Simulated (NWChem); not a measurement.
```csv
,SMILES,formula,geometry optimised at
A,[F][Ga]([F])[I],GaIF2,PBE0/def2-SVP
B,[F][Ga]([F])[Br],GaBrF2,PBE0/def2-SVP
C,[GaH]([F])[F],GaHF2,PBE0/def2-SVP
D,[F][Ga]([F])[Cl],GaClF2,PBE0/def2-SVP
```

Question: Rank by static isotropic polarisability, lowest first, as NWChem gives it at CAM-B3LYP/def2-SVPD; def2 core potentials past Kr.

Answer: C (26.0 bohr³), D (37.5 bohr³), B (45.0 bohr³), A (58.2 bohr³)
